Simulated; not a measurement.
The nuclear charge of the actinium ion Ac+ is varied continuously with 88 electrons held in [Rn] 7s2. All-electron calculation, scalar-relativistic Kohn-Sham, BLYP, spin-polarised, spherical densities, finite nucleus; Fermi nuclear charge, rms radius 5.6697 fm. Program: a radial shooting solver on a logarithmic mesh with Libxc functionals. By the Hellmann-Feynman theorem dE/dZ = E(electron-nucleus)/Z, the electronic potential at the nucleus (averaged over a nucleus of fixed radius). The scalar-relativistic energy here is not variational (the density holds large components alone), so the two differ by a part that grows with Z.

Z     E (hartree)  E(electron-nucleus)/Z (hartree)  HOMO  e(HOMO) (eV)  <r> HOMO (bohr)
88.5  -25326.6826                         -719.781    7s        -5.950            4.271
89    -25692.4910                         -726.418    7s        -9.143            3.938
89.5  -26061.7244                         -733.087    7s       -12.663            3.679
90    -26434.4016                         -739.791    7s       -16.480            3.468

The central difference of E at Z = 89 is -735.042 hartree, to compare with the third column; the second derivative is -13.7 hartree.

Cost: 4 timed runs behind this took 0.32 to 0.33 s of wall time each, on one thread (processor not recorded).
